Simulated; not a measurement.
Reaction (cleavage of the Si–Zn bond): `N[CH2][Zn][SiH3]` + `O[SiH2]S` → `O[SiH2]S[SiH3]` + `N[CH2][ZnH]`

Program: an electronic-structure code. Geometries: PBE0-D4/def2-TZVP. ΔE: electronic, gas phase. CCSD(T)/CBS adds triple-zeta CCSD(T) − MP2 to the extrapolated MP2 energy (def2 sets, frozen cores). Functionals use def2-TZVPP. Scalar relativity is left out up to krypton. One conformer a species, not always the lowest.

| level | ΔE (kJ/mol) |
| --- | --- |
| PBE | -24.6 |
| MP2/def2-TZVPP | -53.5 |
| SCS-MP2/def2-TZVPP | -51.5 |
| SCS-MP2/def2-QZVPP | -51.5 |

Q: What does CCSD(T)/CBS give? (An estimate is asked.)

A: the program gave: -43.2 kJ/mol. The listed levels differ from it by 18.6, -10.3, -8.3, -8.3 kJ/mol.

Largest T1 diagnostic among the species: 0.014.

From PBE to PBE0 (25 % exact exchange), in def2-TZVPP and without D4, ΔE moves by −8.4 kJ/mol. The D4 term adds −9.4 kJ/mol with B3LYP and −4.9 kJ/mol with PBE0; it sums over pairs of atoms, weighted by their polarisabilities, and B3LYP, whose exchange is more repulsive, gets the larger term.

B3LYP here is the variant with VWN-RPA as its local correlation; programs differ in this.

Wall-clock times of runs on species here (7 to 11 atoms): PBE0-D4/def2-TZVPP single point (4 runs), 3.3 to 6 s each on 2 to 4 threads; CCSD(T)/def2-TZVPP single point (2 runs), 49 s to 2.9 min each on 2 threads. They ran on various AMD EPYC, Arm Neoverse and Intel Xeon processors (where recorded). Some hosts were shared with other jobs. The program was a development build.
